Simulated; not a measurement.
Reactions of C2H6AlNSe, SMILES `[CH3][AlH][C](=N)[SeH]`.

Calculated with an electronic-structure code (gas phase, PBE0-D4/def2-TZVP geometries, no zero-point term in ΔE). CCSD(T)/CBS adds triple-zeta CCSD(T) − MP2 to the extrapolated MP2 energy (def2 sets, frozen cores). This one scheme is used for every species. For Se outer-core shells are correlated without core-valence functions, which leaves a few kJ/mol of doubt a bond. Scalar relativity is left out up to krypton. Each species was taken in one conformer, which may not be the lowest.

```csv
reaction,CCSD(T)/CBS(def2) (kcal/mol)
`[CH3][AlH][C](=N)[SeH]` + `[NH2][AlH2]` → `[CH3][AlH][NH][AlH2]` + `N=C[SeH]`,-20.4
`[CH3][AlH][C](=N)[SeH]` + `CBF` → `CB(F)[SeH]` + `[CH3][AlH][CH]=N`,-17.3
`[CH3][AlH][C](=N)[SeH]` + `BO` → `B[O][AlH][CH3]` + `N=C[SeH]`,?
`[CH3][AlH][C](=N)[SeH]` + `C=C[SiH2]O` → `O[SiH2]/C=C/[SeH]` + `[CH3][AlH][CH]=N`,7.0
`[CH3][AlH][C](=N)[SeH]` + H₂ → `N=C[SeH]` + `[CH3][AlH2]`,0.0
`[CH3][AlH][C](=N)[SeH]` + `NBO` → `[CH3][AlH][O]BN` + `N=C[SeH]`,-31.0
`[CH3][AlH][C](=N)[SeH]` + `[SiH3]N[SiH3]` → `[CH3][AlH][N]([SiH3])[SiH3]` + `N=C[SeH]`,-23.0
`[CH3][AlH][C](=N)[SeH]` + `F[SiH](F)F` → `F[Si](F)(F)[SeH]` + `[CH3][AlH][CH]=N`,?
`[CH3][AlH][C](=N)[SeH]` + `COCO` → `COC[SeH]` + `[CH3][AlH][C](=N)O`,?
`[CH3][AlH][C](=N)[SeH]` + `O[SiH](F)F` → `[CH3][AlH][O][SiH](F)F` + `N=C[SeH]`,-37.8
```

(1) Fill in the missing values. (Estimate.)

Largest T1 diagnostic: 0.014, for `BO`.

Results:

(1) The calculation gave: `[CH3][AlH][C](=N)[SeH]` + `BO` → `B[O][AlH][CH3]` + `N=C[SeH]`: -30.6 kcal/mol; `[CH3][AlH][C](=N)[SeH]` + `F[SiH](F)F` → `F[Si](F)(F)[SeH]` + `[CH3][AlH][CH]=N`: -13.0 kcal/mol; `[CH3][AlH][C](=N)[SeH]` + `COCO` → `COC[SeH]` + `[CH3][AlH][C](=N)O`: -4.8 kcal/mol.

Wall times of runs on species here (2 to 15 atoms): PBE0-D4/def2-TZVP relaxation (24 runs), 0.15 s to 3.1 min each on 2 to 4 threads, plus one NVIDIA H100 GPU for one of the runs; PBE0-D4/def2-TZVP vibrational analysis (16 runs), 0.15 s to 4 min each on 2 to 4 threads. They ran on various AMD EPYC, Arm Neoverse and Intel Xeon processors (where recorded). Some hosts and some GPUs were shared with other jobs. The program was a development build.
